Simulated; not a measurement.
All-electron atom: At IV in [Hg] 6p2 (the NIST ground configuration). Calculated with a radial shooting solver on a logarithmic mesh with Libxc functionals: Dirac Kohn-Sham, revPBE, spin-unpolarised, spherical densities, finite nucleus; open shells fill j = l - 1/2 first; Fermi nuclear charge, rms radius 5.5391 fm.

Unscreened Slater integrals over Kohn-Sham orbitals (eV). Large and small components are both included. Empty in this configuration: 6p3/2.

F0(6p1/2,6p1/2): 11.582
F0(6p1/2,6s1/2): 12.286
G1(6p1/2,6s1/2): 8.3579
F0(6p1/2,5d5/2): 13.928
G3(6p1/2,5d5/2): 1.8839
F0(6p1/2,5d3/2): 13.997
G1(6p1/2,5d3/2): 2.0197
F0(6p1/2,6p3/2): 10.979
G2(6p1/2,6p3/2): 5.8303
F0(6s1/2,6s1/2): 13.188
F0(6s1/2,5d5/2): 15.469
G2(6s1/2,5d5/2): 3.1731
F0(6s1/2,5d3/2): 15.565
G2(6s1/2,5d3/2): 2.8925
F0(6s1/2,6p3/2): 11.538
G1(6s1/2,6p3/2): 6.9741
F0(5d5/2,5d5/2): 21.675
F2(5d5/2,5d5/2): 11.433
F4(5d5/2,5d5/2): 7.6988
F0(5d5/2,5d3/2): 22.012
F2(5d5/2,5d3/2): 11.600
G2(5d5/2,5d3/2): 11.577
G4(5d5/2,5d3/2): 7.7998
F0(5d5/2,6p3/2): 12.791
F2(5d5/2,6p3/2): 4.1945
G1(5d5/2,6p3/2): 1.4270
G3(5d5/2,6p3/2): 1.2973
F0(5d3/2,5d3/2): 22.369
F2(5d3/2,5d3/2): 11.799
F0(5d3/2,6p3/2): 12.845
F2(5d3/2,6p3/2): 4.0711
G1(5d3/2,6p3/2): 1.2774
G3(5d3/2,6p3/2): 1.1938
F0(6p3/2,6p3/2): 10.489
F2(6p3/2,6p3/2): 5.7717

The calculation behind this took 0.13 s (wall time) on one thread (processor not recorded).
